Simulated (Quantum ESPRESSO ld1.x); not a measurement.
Results of a calculation; reference values are marked as such.
All-electron atom: Ra II in [Rn] 7s1. Level of theory: non-relativistic Kohn-Sham, LDA (Slater exchange, Perdew-Zunger correlation), spin-unpolarised, spherical densities, point nucleus; relativity is left out, which matters for an element this heavy (ld1.x of Quantum ESPRESSO 7.5).

Normalised radial functions P(r) = r R(r), r in bohr:

```
   r/bohr * 4d, o 5s, + 6s (the largest magnitude, 1.81, reaches the edge; | marks zero, & curves that meet)
 0.002068                             *+o
  0.00287                             *+o
 0.003953                             *+ o
 0.005443                             *+ o
 0.007557                             *+  o
  0.01041                             *+ o
  0.01433                             |& o
  0.01974                             +&
   0.0274                           o+|  *
  0.03773                        o  + |    *
  0.05196                       o   + |        *
  0.07213                           o+|             *
  0.09933                             | + o           *
   0.1368                             |  +    o  *
   0.1899                         *   |+o
   0.2615         *          o    +   |
   0.3601  *                o     +   |
   0.4999         *                   |  + o
   0.6884                    *        |      +           o
   0.9481                           * +                o
    1.316                   +         *      o
    1.812                +            * o
    2.496                     +       &
    3.465                          +  &
    4.772                            +&
    6.571                             &
    9.122                             &
    12.56                             &
```

4d: eigenvalue -609.64 eV, 1 radial node at r = 0.177 bohr, <r> = 0.388 bohr, 90 % of the charge inside 0.573 bohr. 5s: eigenvalue -199.57 eV, 4 radial nodes at r = 0.0218, 0.0811, 0.202, 0.454 bohr, <r> = 0.821 bohr, 90 % of the charge inside 1.16 bohr. 6s: eigenvalue -33.848 eV, 5 radial nodes at r = 0.0218, 0.0809, 0.200, 0.437, 0.962 bohr, <r> = 1.87 bohr, 90 % of the charge inside 2.67 bohr.

The calculation behind this took 0.65 s on one thread (processor not recorded).
